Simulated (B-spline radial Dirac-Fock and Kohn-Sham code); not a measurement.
# Magnetic form factor of the 5d shell of Ds³⁷⁺

System: Ds³⁷⁺, configuration [Xe] 4f14 5d5 (predicted ground configuration).

The computed values come from an atomic code on a B-spline grid: configuration-average Dirac-Fock orbitals. ⟨j_K⟩ is the integral of the 5d radial density with the spherical Bessel function j_K(4πsr), s = sin θ/λ.

```
s (Å⁻¹)     ⟨j0⟩    ⟨j2⟩    ⟨j4⟩
      0   1.0000  0.0000  0.0000
   0.05   0.9939  0.0024  0.0000
    0.1   0.9759  0.0096  0.0000
   0.15   0.9465  0.0212  0.0002
    0.2   0.9065  0.0368  0.0005
   0.25   0.8571  0.0556  0.0011
    0.3   0.7998  0.0769  0.0023
   0.35   0.7361  0.0999  0.0041
    0.4   0.6678  0.1236  0.0066
   0.45   0.5966  0.1471  0.0101
    0.5   0.5242  0.1694  0.0146
    0.6   0.3826  0.2077  0.0268
    0.7   0.2545  0.2335  0.0429
    0.8   0.1479  0.2439  0.0618
    0.9   0.0673  0.2388  0.0819
      1   0.0132  0.2200  0.1011
    1.1  -0.0166  0.1909  0.1174
    1.2  -0.0267  0.1556  0.1292
    1.4  -0.0090  0.0826  0.1355
    1.6   0.0262  0.0262  0.1197
```

Radial moments of the shell: ⟨r²⟩ = 0.3303, ⟨r⁴⟩ = 0.1508, ⟨r⁶⟩ = 0.08662 in powers of bohr.
